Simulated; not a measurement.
Two structures of CH₉FGe₂Si, closed shell, reached by relaxing down either side of one saddle point (PBE0-D4/def2-TZVP). Energies are electronic, without zero-point energy. Computed with an electronic-structure code (basis: def2-TZVPP and def2-QZVPP); correlated methods freeze the cores. Filled d shells of the heavier atoms are correlated. The def2 sets are not built for correlating such inner shells, so the correlated values are less sure here. Extrapolation: Hartree–Fock as exp(−7.88 √X), correlation as X^−2.97. First:

| atom | x (Å) | y (Å) | z (Å) |
| --- | --- | --- | --- |
| Ge1 | 0.4526 | 1.2133 | 0.8220 |
| Ge2 | -0.8800 | 0.5868 | -1.1091 |
| F3 | -2.1491 | 1.7877 | -1.2695 |
| H4 | -0.0886 | 0.6700 | -2.4312 |
| C5 | -1.7891 | -1.1200 | -0.9153 |
| H6 | -0.4667 | 1.2741 | 2.0549 |
| H7 | 1.0661 | 2.6059 | 0.6011 |
| Si8 | 2.1645 | -0.4023 | 1.1716 |
| H9 | -2.4281 | -1.2983 | -1.7810 |
| H10 | -1.0581 | -1.9276 | -0.8415 |
| H11 | -2.4023 | -1.1161 | -0.0139 |
| H12 | 3.0521 | -0.4593 | -0.0200 |
| H13 | 1.5452 | -1.7413 | 1.3633 |
| H14 | 2.9812 | -0.0732 | 2.3688 |

Second:

Ge1  (0.506, 1.685, 1.027)
Ge2  (-0.152, -0.068, -1.530)
F3  (-0.959, 1.238, 0.048)
H4  (-0.861, 0.807, -2.647)
C5  (-1.616, -1.393, -1.308)
H6  (-0.201, 2.300, 2.249)
H7  (1.171, 2.779, 0.180)
Si8  (1.761, -0.307, 1.374)
H9  (-2.572, -0.889, -1.151)
H10  (-1.695, -1.978, -2.230)
H11  (-1.423, -2.078, -0.481)
H12  (2.876, -0.394, 0.406)
H13  (0.845, -1.471, 1.307)
H14  (2.320, -0.231, 2.758)
(Å)

Which bonds change from the first to the second?

CH₉FGe₂Si ([CH3][GeH]([F])[GeH2][SiH3]) → GeSiH₅F ([F][GeH2][SiH3]) + CH₄Ge ([CH3][GeH]); bonds formed: Ge1–F3; bonds broken: Ge1–Ge2, Ge2–F3.

Give the saddle point's structure and its height above each. (To be estimated.)

Computed: 1.948 eV above the first and 0.201 eV above the second (CCSD(T) at an estimated basis limit (MP2 extrapolated from triple and quadruple zeta, plus CCSD(T) − MP2 in triple zeta)).
Ge1  (0.514, 1.558, 0.855)
Ge2  (-0.367, 0.224, -1.335)
F3  (-1.276, 1.338, 0.066)
H4  (-0.903, 0.980, -2.604)
C5  (-1.550, -1.348, -1.279)
H6  (-0.212, 2.224, 2.048)
H7  (1.248, 2.637, 0.046)
Si8  (1.784, -0.359, 1.439)
H9  (-2.590, -1.013, -1.272)
H10  (-1.392, -1.954, -2.175)
H11  (-1.359, -1.963, -0.400)
H12  (2.803, -0.547, 0.376)
H13  (0.855, -1.519, 1.465)
H14  (2.446, -0.260, 2.773)
(Å)

T1 diagnostic: at most 0.014.

Losses and insertions of silylenes and their heavier kin drive the gas-phase chemistry of silicon and germanium vapour deposition.

Labels in which every atom is bracketed show which atoms are joined, not bond orders.

For scale, one of the runs: CCSD(T)/def2-TZVPP, 326 basis functions (an equivalent command: `dft run in.yaml --threads 2 --backend cuda`). Hardware: 2 CPU threads and a share of one NVIDIA H100, shared host. Wall time 23 s; peak host memory 1.4 GiB.
